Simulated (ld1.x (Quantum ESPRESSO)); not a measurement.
## Plane-wave convergence, PAW potential for Co

| Item | Value |
| --- | --- |
| Element | cobalt |
| Generator | ld1.x (Quantum ESPRESSO) 7.5 |
| Type | PAW |
| Functional | LDA (PZ) |
| Relativity | scalar-relativistic |
| Frozen core | [Ne] |
| Valence charge | 17 |
| Reference configuration | 3s2 3p6 3d7 4s0 4p0 (charge +2) |
| Partial waves | 3s (bound): rcut 1.15, rcutus 1.45 bohr; 4s (bound, empty): rcut 1.15, rcutus 1.45 bohr; 3p (bound): rcut 1.15, rcutus 1.35 bohr; 4p (bound, empty): rcut 1.15, rcutus 1.35 bohr; 3d (bound): rcut 1.20, rcutus 1.65 bohr; 3d channel at 1.45 Ry: rcut 1.20, rcutus 1.65 bohr |
| Local potential | all-electron potential smoothed inside 1.05 bohr (lloc = -2) |
| Core correction | Bessel-smoothed model core, default radius (core density twice the valence density) |
| Augmentation charge | BESSEL, radius 0.90 bohr |

The pseudo-atom Hamiltonian at the reference potential is diagonalised in spherical Bessel functions j_l(qr) that vanish at 20 bohr, with q² up to the cutoff. All-electron valence levels (Ry): 3s -8.8957, 4s -1.5519, 3p -6.2246, 4p -1.0807, 3d -2.0133.

Problem. How do the lowest levels (Ry) of each channel move with the cutoff, and are there ghosts?

Solution.

| cutoff (Ry) | s #1 | s #2 | s #3 | p #1 | p #2 | d #1 | f #1 | Σ f·Δε (mRy) |
| --- | --- | --- | --- | --- | --- | --- | --- | --- |
| 8 | -8.4224 | -1.3022 | -0.4932 | -4.3650 | -0.8139 | -0.6193 | -0.2683 | 21862.0 |
| 18 | -8.8711 | -1.4355 | -0.5276 | -5.9438 | -0.9651 | -1.8158 | -0.2685 | 3116.8 |
| 30 | -8.8948 | -1.5051 | -0.5457 | -6.1963 | -1.0088 | -1.9892 | -0.2685 | 339.9 |
| 50 | -8.8956 | -1.5513 | -0.5585 | -6.2237 | -1.0531 | -2.0127 | -0.2686 | 10.0 |
| 70 | -8.8956 | -1.5516 | -0.5586 | -6.2243 | -1.0792 | -2.0132 | -0.2686 | 2.7 |
| 110 | -8.8957 | -1.5519 | -0.5586 | -6.2246 | -1.0806 | -2.0133 | -0.2686 | 0.4 |
| 400 | -8.8957 | -1.5519 | -0.5586 | -6.2246 | -1.0807 | -2.0133 | -0.2686 | 0.0 |

Result: no extra level below or beside the all-electron valence levels (s, p, d, f tested); 10 mRy is reached at 55 Ry and 1 mRy at 90 Ry.

Time and hardware: the calculation behind this took 2.8 s of wall time on one thread (processor not recorded).
